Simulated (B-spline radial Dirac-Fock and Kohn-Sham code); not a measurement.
# Auger decay of the 3d3/2 hole in Hs

System: neutral hassium, configuration 1s2 2s2 2p6 3s2 3p6 3d10 4s2 4p6 4d10 4f14 5s2 5p6 5d10 5f14 6s2 6p6 6d6 7s2 (predicted ground configuration).

The run's input, task.json:

```json
{"items": [{
  "Z": 108,
  "q": 0,
  "cfg": [[1, 0, 2], [2, 0, 2], [2, 1, 6], [3, 0, 2], [3, 1, 6], [3, 2, 10], [4, 0, 2], [4, 1, 6], [4, 2, 10], [4, 3, 14], [5, 0, 2], [5, 1, 6], [5, 2, 10], [5, 3, 14], [6, 0, 2], [6, 1, 6], [6, 2, 6], [7, 0, 2]],
  "A": 269,
  "rrms": 5.9666,
  "do": ["binding", "quiet", "decay"],
  "holes": ["K", "L1", "L2", "L3", "M1", "M2", "M3", "M4", "M5", "N1", "N2", "N3", "N4", "N5", "N6", "N7"]
}]}
```

Run with: `python xray_run.py task.json out`

Method: a relativistic independent-particle model: LDA orbitals of the hole state, radiative multipoles to third order, Auger rates from the Coulomb interaction with a continuum orbital, Dirac-Fock energies. Computed with a B-spline atomic structure program. Kinetic energies are configuration averages from the vacuum level; the two-hole energies are estimated from single-hole states.

```
transition  kinetic energy (eV)  width (meV)  share (%)
   M4-M5O4                96.35          230        4.2
   M4-M5O6                301.8          322        5.9
   M4-N3N4               2662.1          213        3.9
   M4-N4N4               3023.2          204        3.7
   M4-N4N5               3123.1          388        7.1
   M4-N4N6               3602.5          256        4.7
   M4-N4N7               3626.6          295        5.4
   M4-N5N6               3699.2          320        5.8
   M4-N6N6               4174.9          317        5.8
   M4-N6N7               4201.7          893       16.2
```

The listed channels hold 62 % of the non-radiative rate. Summed by principal shells, of 5.50 eV in all: MNN 64.5 %, MNO 20.7 %, MMO 11.2 %, MOO 1.7 %, MNP 1.2 %, MMP 0.5 %.
